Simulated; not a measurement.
The numbers below are computed, except where a source is named.
Species: Cn0.5+. Configuration: [Rn] 5f14 6d(3/2: 4, 5/2: 5.5) 7s2 (fractional occupations, a model configuration).

Code: a radial shooting solver on a logarithmic mesh with Libxc functionals. Model: Dirac Kohn-Sham, PBE, spin-unpolarised, spherical densities, point nucleus.

Energy parts (hartree):
part                        energy
total                  -47524.2694
kinetic                 69635.8343
electron-nucleus      -133351.6375
Hartree                 16897.9413
exchange-correlation     -706.4075

Orbitals (lengths in bohr, moments of r in powers of bohr; <r^-3> diverges for s and p1/2):
orbital  occ.  eigenvalue (hartree)   <1/r>       <r>  <r^-3>
1s1/2       2             -7091.451   192.6  0.009718       -
2s1/2       2             -1441.268   51.46   0.03995       -
2p1/2       2             -1395.191   51.00   0.03114       -
2p3/2       4             -994.3208   28.75   0.04462   74070
3s1/2       2             -385.6142   17.86    0.1062       -
3p1/2       2             -365.3799   17.64   0.09848       -
3p3/2       4             -268.4194   11.71    0.1225   20130
3d3/2       4             -240.3506   11.61    0.1044    3648
3d5/2       6             -223.9113   10.75    0.1109    2427
4s1/2       2             -109.9921   7.541    0.2281       -
4p1/2       2             -100.5300   7.385    0.2243       -
4p3/2       4             -72.92538   5.375    0.2682    5903
4d3/2       4             -59.28680   5.207    0.2596    1046
4d5/2       6             -54.86413   4.899    0.2711   670.5
4f5/2       6             -36.96557   4.685    0.2504   182.4
4f7/2       8             -35.66554   4.571    0.2558   165.1
5s1/2       2             -28.49141   3.463    0.4519       -
5p1/2       2             -24.36147   3.332    0.4606       -
5p3/2       4             -16.47619   2.556    0.5468    1678
5d3/2       4             -10.76969   2.352    0.5785   268.5
5d5/2       6              -9.66284   2.225    0.6042   168.3
5f5/2       6              -2.94929   1.850    0.7033   33.68
5f7/2       8              -2.71754   1.802    0.7203   29.92
6s1/2       2              -5.20083   1.530    0.9258       -
6p1/2       2              -3.74255   1.406    0.9925       -
6p3/2       4              -2.11782   1.069     1.231   320.0
6d3/2       4              -0.55482  0.7942     1.640   30.82
6d5/2     5.5              -0.43454  0.7291     1.780   17.52
7s1/2       2              -0.51198  0.5440     2.369       -

The highest occupied level is 6d5/2 at -11.824 eV. The density falls to 0.001 e/bohr^3 at r = 4.16 bohr.

Time and hardware: the run behind this took 0.47 s on one thread (processor not recorded).
